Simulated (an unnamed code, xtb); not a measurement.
One start relaxed at several levels (xtb for GFN2-xTB, else the unnamed code in def2-TZVP with def2 ECPs; no orbitals frozen; the unnamed code runs restricted): [WH5]+, start shape: square pyramidal.

```xyz
6

W     -0.0176    -0.0373    -0.0392
H      0.6093     1.2915     1.3594
H     -0.2526     1.1462    -1.6699
H     -2.0321     0.0283     0.1896
H     -0.0432    -1.7733     1.0098
H      1.7362    -0.6554    -0.8498
```
Charge +1, spin multiplicity 1.

The start has about C4v symmetry, which a relaxation tends to keep; saddle points are then followed down their imaginary modes, and whether a run stops on one can hang on numerical noise. Bonds are judged by distance (1.2 times the sum of covalent radii, 1.32 for bridging hydrogen, 1.5 where pieces are held stiffly; atoms across a flat four-ring of two O, N, S or halogen bridges, and doubly bridged s-block atoms, are not joined).

```csv
level,first stationary point,lowering from it (kcal/mol),final structure,point group,W–H bonds (Å),lowest mode (cm⁻¹),"rough cost (core-s, shared machine)"
GFN2-xTB,"first-order saddle, 495i cm⁻¹",4.5,"same bonds, trigonal bipyramidal",D3h,1.785 to 1.934,590,-
HF,"saddle of order 2, 148i, 148i cm⁻¹",0.9,"same bonds, five-coordinate with largest angles of 120° and 120°",C2v,1.638 to 1.690,261,60
MP2,"saddle of order 2, 326i, 326i cm⁻¹",3.3,"same bonds, five-coordinate with largest angles of 120° and 120°",C2v,1.649 to 1.690,266,100
CCSD(T),"saddle of order 2, 278i, 278i cm⁻¹",2.4,"same bonds, five-coordinate with largest angles of 120° and 120°",C2v,[?],[?],800
```

**Question.** Estimate the withheld CCSD(T) entries.

**Answer.** 
- CCSD(T), W–H bonds (Å): 1.655 to 1.699
- CCSD(T), lowest mode (cm⁻¹): 299

Spin–orbit coupling is left out, which matters for heavy atoms.
MP2: Another start of this set ends 6.13 kcal/mol lower at this level (five-coordinate with largest angles of 113° and 113°; that end against this one: sorted bond angles differing by up to 50°; C4v).
CCSD(T): Frozen orbitals beyond the core potentials: 0.
